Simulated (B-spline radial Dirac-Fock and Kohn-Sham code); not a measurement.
**Scattering functions of Th⁸³⁺**

System: the Th⁸³⁺ ion in the configuration [He] 2s2 2p3.

The run's input, task.json:

```json
{"items": [{
  "Z": 90,
  "q": 83,
  "cfg": [[1, 0, 2], [2, 0, 2], [2, 1, 3]],
  "A": 232,
  "rrms": 5.7848,
  "do": ["scatter"],
  "s": [0.0, 0.07, 0.09, 0.1, 0.12, 0.15, 0.18, 0.21, 0.26, 0.31, 0.37, 0.44, 0.52, 0.63, 0.75, 0.89, 1.07, 1.28, 1.53, 1.83, 2.19, 2.62, 3.14],
  "pz": [0, 0.1, 0.14, 0.19, 0.27, 0.37, 0.51, 0.71, 0.99, 1.4, 1.9, 2.6, 3.7, 5.1, 7.0, 9.7, 14.0, 19.0, 26.0, 36.0, 50.0],
  "hv_scatter": [1000, 8047.8, 17479.3, 30000, 50000, 100000, 500000, 1000000]
}]}
```

Command: `python xray_run.py task.json out`

Calculated with an atomic code on a B-spline grid, using configuration-average Dirac-Fock orbitals. f₀ is the Fourier transform of the spherical electron density, S the Waller-Hartree incoherent function, and s = sin θ/λ. The electron scattering factor follows from the Mott-Bethe formula f_e = 0.023934 Å⁻¹·(Z − f₀)/s².

```csv
s (Å⁻¹),f₀,S,f_e (Å)
0,7.000,0.000,–
0.07,6.999,0.001,405.416
0.09,6.999,0.002,245.253
0.1,6.999,0.002,198.655
0.12,6.998,0.003,137.956
0.15,6.997,0.004,88.293
0.18,6.996,0.006,61.316
0.21,6.994,0.008,45.049
0.26,6.991,0.013,29.390
0.31,6.987,0.018,20.675
0.37,6.981,0.025,14.514
0.44,6.974,0.036,10.264
0.52,6.963,0.050,7.350
0.63,6.946,0.073,5.008
0.75,6.924,0.103,3.535
0.89,6.894,0.145,2.511
1.07,6.847,0.208,1.738
1.28,6.782,0.295,1.216
1.53,6.692,0.415,0.852
1.83,6.566,0.582,0.596
2.19,6.391,0.810,0.417
2.62,6.153,1.113,0.292
3.14,5.833,1.511,0.204
```

f₀ starts at the number of electrons, 7. The sum of ⟨r²⟩ over the electrons is 0.01845 bohr². For an ion f_e diverges as s goes to zero, because of the net charge.
